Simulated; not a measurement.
Reactions of `B[SiH](B)O`.

Isolated molecules relaxed with PBE0-D4/def2-TZVP; ΔE leaves out vibrations. CCSD(T)/CBS is the MP2 limit (def2-TZVPP, def2-QZVPP) plus CCSD(T) − MP2 in def2-TZVPP, frozen cores. This one scheme is used for every species. DFT in def2-TZVPP. def2 core potentials past Kr. For Ga, In outer-core shells are correlated without core-valence functions, which leaves a few kJ/mol of doubt a bond. Scalar relativity is left out up to krypton. One conformer a species, not always the lowest.

| reaction | CCSD(T)/CBS(def2) (kcal/mol) |
| --- | --- |
| `B[SiH](B)O` + `O=C[SiH2][CH2][InH2]` → `B[SiH2][CH2][InH2]` + `B[SiH](O)C=O` | ? |
| `B[SiH](B)O` + `[NH2][GaH2]` → `B[NH][GaH2]` + `B[SiH2]O` | -36.1 |
| `B[SiH](B)O` + silanol → `B[SiH2]O` + `B[SiH2]O` | 2.1 |
| `B[SiH](B)O` + `CBCCF` → `BCCBC` + `B[SiH](O)F` | -58.4 |
| `B[SiH](B)O` + `N[SiH]1CN1` → `BN[SiH]1CN1` + `B[SiH2]O` | -37.3 |
| `B[SiH](B)O` + `C[SiH](C)O[SiH3]` → `BO[SiH](C)C` + `B[SiH](O)[SiH3]` | -13.5 |
| `B[SiH](B)O` + `C[CH2][ZnH]` → `[BH2][Zn][CH2]C` + `B[SiH2]O` | ? |
| `B[SiH](B)O` + `FB1CC1` → `BB1CC1` + `B[SiH](O)F` | ? |
| `B[SiH](B)O` + `C#CC[SiH3]` → `BC([SiH3])C#C` + `B[SiH2]O` | -9.4 |
| `B[SiH](B)O` + `B[SiH2]C` → `B[SiH](B)[SiH2]C` + `BO` | -26.7 |

Problem. Fill in the missing values. (Best estimate.)

Solution. The program gave: `B[SiH](B)O` + `O=C[SiH2][CH2][InH2]` → `B[SiH2][CH2][InH2]` + `B[SiH](O)C=O`: -1.7 kcal/mol; `B[SiH](B)O` + `C[CH2][ZnH]` → `[BH2][Zn][CH2]C` + `B[SiH2]O`: +1.4 kcal/mol; `B[SiH](B)O` + `FB1CC1` → `BB1CC1` + `B[SiH](O)F`: -18.4 kcal/mol.

Largest T1 diagnostic: 0.016, for `B[SiH](O)C=O`.

Wall-clock times of runs on species here (5 to 15 atoms): PBE0-D4/def2-TZVPP single point (25 runs), 0.45 to 7 s each on 2 to 4 threads, plus one NVIDIA H100 GPU for 2 of the runs; PBE0-D4/def2-TZVP vibrational analysis (15 runs), 11 s to 3.6 min each on 2 to 4 threads. They ran on various AMD EPYC, Arm Neoverse and Intel Xeon processors (where recorded). Some hosts and some GPUs were shared, so the times are rough. The program was a development build.
